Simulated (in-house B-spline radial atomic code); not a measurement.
Ionisation energies along the 81-electron series, configuration 1s2 2s2 2p6 3s2 3p6 3d10 4s2 4p6 4d10 4f14 5s2 5p6 5d10 5f5/2(1) 6s2, as differences of self-consistent energies. Dirac energy differences include first-order Breit, QED and recoil terms. NIST's values go from ground level to ground level; the uncertainty of those that are theory runs from under 0.1 % in few-electron ions to several per cent in heavy many-electron ones. Computed with a radial B-spline atomic code at the basis-set limit: Dirac-Hartree-Fock, jj configuration that fills j = l - 1/2 first, finite nuclei.

For ions that NIST doesn't list, the configuration is carried over from the isoelectronic series.

A number in brackets counts the electrons of a j subshell.

| ion | configuration after | ionisation energy (eV) | IE/(q+1)² (eV) | -ε less Coulomb ΔSCF (eV) | Breit and QED recoil part (eV) |
| --- | --- | --- | --- | --- | --- |
| Hs27+ | [Xe] 4f14 5d10 5f5/2(1) 6s1 | 689.2 | 0.87907 | 0.39461 | -1.3572 |
| Mt28+ | [Xe] 4f14 5d10 5f5/2(1) 6s1 | ? | ? | ? | ? |
| Ds29+ | [Xe] 4f14 5d10 5f5/2(1) 6s1 | 771.6 | 0.85738 | 0.40604 | -1.5506 |
| Rg30+ | [Xe] 4f14 5d10 5f5/2(1) 6s1 | 814.7 | 0.84775 | 0.41222 | -1.6541 |
| Cn31+ | [Xe] 4f14 5d10 5f5/2(1) 6s1 | ? | ? | ? | ? |
| Fl33+ | [Xe] 4f14 5d10 5f5/2(1) 6s1 | 951.3 | 0.82289 | 0.43238 | -1.99 |
| Mc34+ | [Xe] 4f14 5d10 5f5/2(1) 6s1 | ? | ? | ? | ? |
| Lv35+ | [Xe] 4f14 5d10 5f5/2(1) 6s1 | 1048.8 | 0.80923 | 0.4473 | -2.2358 |
| Ts36+ | [Xe] 4f14 5d10 5f5/2(1) 6s1 | 1099.5 | 0.80315 | 0.45523 | -2.3652 |
| Og37+ | [Xe] 4f14 5d10 5f5/2(1) 6s1 | 1151.6 | 0.79753 | 0.46347 | -2.4986 |

Fill in the row of Mt28+.

ionisation energy (eV): 729.8; IE/(q+1)² (eV): 0.86779; -ε less Coulomb ΔSCF (eV): 0.40018; Breit and QED recoil part (eV): -1.4517.

Fill in the row of Cn31+.

ionisation energy (eV): 859.0; IE/(q+1)² (eV): 0.83882; -ε less Coulomb ΔSCF (eV): 0.41865; Breit and QED recoil part (eV): -1.7617.

Fill in the row of Mc34+.

ionisation energy (eV): 999.4; IE/(q+1)² (eV): 0.8158; -ε less Coulomb ΔSCF (eV): 0.43971; Breit and QED recoil part (eV): -2.1109.

Cost: 20 timed runs behind this took 0.83 to 1.6 s of wall time each (median 1.3 s), on one thread (processor not recorded).
